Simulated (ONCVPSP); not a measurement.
**PBE ONCV dataset for barium (Ba), scalar-relativistic all-electron reference.**

```
Element                 : Ba (Z = 56)
Generator               : ONCVPSP 4.0.1
Type                    : optimised norm-conserving Vanderbilt (ONCV)
Functional              : PBE
Relativity              : scalar-relativistic
Frozen core             : [Kr] 4d10 5s2
Valence charge          : 8
Reference configuration : 5p6 6s2
Partial waves           : 6s: rc 4.00 bohr, ncon 5, nbas 9, qcut 1.4 1/bohr, 2 projectors, debl 1.7 Ha; 5p: rc 1.80 bohr, ncon 4, nbas 6, qcut 5.5 1/bohr, 3 projectors, debl 1.4 Ha; d scattering state at 0.44 Ha: rc 3.10 bohr, ncon 4, nbas 8, qcut 3.7 1/bohr, 1 projector
Local potential         : polynomial inside 1.65 bohr (lpopt 5, dvloc0 4 Ha)
Core correction         : none
```

In the d channel the program set the typed energies aside and used 0.050 Ha.

All-electron outer shells of the reference configuration (PBE, scalar-relativistic, ld1.x):

```tsv
shell	level (eV)	outermost node (bohr)	outermost maximum (bohr)
5p	-18.74	0.86	1.67
6s	-3.23	1.97	4.16
```

What the tests gave:

| Property | Result |
| --- | --- |
| Cutoffs needed | 13 Ha and 18 Ha (the cutoffs (Ha) at which the residual kinetic energy of the hardest occupied pseudo-wave falls to 1 and 0.1 mHa per electron) |
| Ghost test | ghosts flagged at negative energy: p at -138.0 eV; GHOST(+) flagged for s at 66.2 eV; a true bound ghost makes a file unfit for plane-wave use |
| Configuration tests | 4 of 4 tests not solved or not reliable |

Generation and tests took about 3.8 s on one core of a shared server CPU.
